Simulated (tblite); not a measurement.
Run record: tight-binding relaxation, `C#[C][Ga-]1([CH2]CCl)[Cl+][BH2-][Cl+]1`.

Computed with GFN2-xTB geometry optimisation, gas phase (tblite 0.8.0). Start geometry: from a force field or distance geometry. The command runs a driver script over a list of jobs; the input below is this job's line of settings and its coordinates in Å.

Command:
```bash
OMP_NUM_THREADS=1 python probes_run.py task.json out
```

Input:
```
{"job": {"kind": "relax", "xc": "GFN2-xTB", "basis": "xTB"}, "charge": 0, "multiplicity": 1}
C      0.239200     3.084900     0.678400
C      0.055700     1.955500     0.306600
Ga    -0.185100     0.114100    -0.269200
C      1.431800    -0.849000    -0.817000
C      2.049100    -1.496100     0.423200
Cl     0.894500    -2.628600     1.154700
Cl    -1.768200    -0.994300     0.731400
B     -2.976600     0.153900    -0.107500
Cl    -1.905400    -0.066800    -1.630200
H      0.380600     4.104700     0.997400
H      1.263200    -1.578600    -1.645200
H      2.174200    -0.130900    -1.201700
H      2.290800    -0.696600     1.187600
H      3.002600    -1.981600     0.104400
H     -2.872200     1.273300     0.273100
H     -4.081800    -0.254900    -0.197300
```

Output:
```
step      E/eV     max force
  0    -768.20491    2.908
  1    -768.46431    2.030
  2    -768.57894    6.740
  3    -768.80759    1.093
  4    -768.84406    0.575
  5    -768.89290    0.446
  6    -768.91044    0.408
  7    -768.92742    0.239
  8    -768.93957    0.327
  9    -768.95464    0.388
... (117 lines left out)
127    -769.47831    0.033
128    -769.47848    0.043
129    -769.47867    0.045
130    -769.47884    0.030
131    -769.47894    0.028
132    -769.47899    0.024
133    -769.47903    0.013
134    -769.47906    0.010
135    -769.47907    0.021
136    -769.47908    0.008
```

«max force» is the largest atomic force in eV/Å.

From which step on does the largest force stay under 0.1 eV/Å, and how much energy is left to gain from there?

From step 78 (0.077 eV/Å), 14.7 meV above the end.

Summary of the converged run: energy lowered by 29.4 kcal/mol over 136 steps; largest atomic force 0.008 eV/Å at the end.

Give the final coordinates.

0.858 Å rms from the input after alignment:
```
atom  x, y, z in Å
C1     0.5332    3.0766    1.2257
C2     0.3093    1.9902    0.7515
Ga3   -0.1183    0.2438   -0.0330
C4     1.2230   -1.0583   -0.8946
C5     2.1960   -1.3094    0.2491
Cl6    1.2844   -1.0504    1.7658
Cl7   -1.9936   -0.6802    0.9154
B8    -3.0763   -0.0716   -0.4959
Cl9   -1.8029    0.7533   -1.5899
H10    0.7363    4.0244    1.6424
H11    0.7052   -1.9913   -1.1529
H12    1.7647   -0.7428   -1.7898
H13    3.0131   -0.5884    0.2555
H14    2.5974   -2.3225    0.2802
H15   -3.8339    0.7330   -0.0850
H16   -3.5452   -0.9975   -1.0561
```

Estimate the wall time. Hardware: one thread of an Arm Neoverse N1, on a shared host.

About 2.8 s.
Labels such as C1 count atoms from 1, the log's own numbers from 0.
